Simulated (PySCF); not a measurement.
## NQR parameters of `[CH3][AlH2-][SbH3+]`, CH₈AlSb

Cartesian coordinates in Å; atom numbers follow the order of the lines, from 1:
```xyz
11

C    -1.712    0.707    0.451
Al   -0.906   -0.917   -0.329
Sb    1.866   -0.100   -0.198
H    -2.810    0.589    0.478
H    -1.387    0.896    1.487
H    -1.508    1.614   -0.143
H    -0.919   -1.116   -1.919
H    -0.706   -2.218    0.584
H     2.267    1.424    0.443
H     2.838    0.052   -1.585
H     3.014   -0.962    0.713
```

Calculated values (PySCF 2.14 with density-fitted X2C routines): field gradients with picture change, PBE0/pcJ-1 (dyall-v2z on Sb, pcJ-1 with s functions decontracted on Al), spin–orbit X2C-1e with SNSO screening, gas phase, finite nuclei, PBE0-D3(BJ)/def2-SVP geometry.

Quadrupole moments (barn): 121Sb -0.543, 27Al 0.1466.

(1) Give Vzz, the asymmetry η and eQq/h.

(2) Where would the pure NQR of 121Sb at Sb3 lie?

(3) What do the heavy atoms' gradients become without picture change, and without relativity?

## Answers

(1) 
| nucleus | atoms | Vzz (au) | η | eQq/h (MHz) |
| --- | --- | --- | --- | --- |
| 121Sb | Sb3 | -3.595 | 0.01 | 458.7 |
| 27Al | Al2 | 1.141 | 0.10 | 39.3 |

(2) I = 5/2 and η near 0: ν(±1/2 ↔ ±3/2) = 3/20 |eQq/h| = 69 MHz and ν(±3/2 ↔ ±5/2) = 138 MHz, for the free molecule; solids mostly lie some per cent lower.

(3) 
```
atoms  with picture change  without  non-relativistic
  Sb3               -3.595   -3.898            -3.379
```

Vzz in au. Without picture change the untransformed operator acts on decoupled orbitals, whose amplitude near the nucleus is too large.

Of two timed runs behind this (inputs of 11 atoms), the shorter took 45 s of wall time and the longer 2.9 min, on one thread of Arm Neoverse V1. The hosts were shared, so the times are rough.
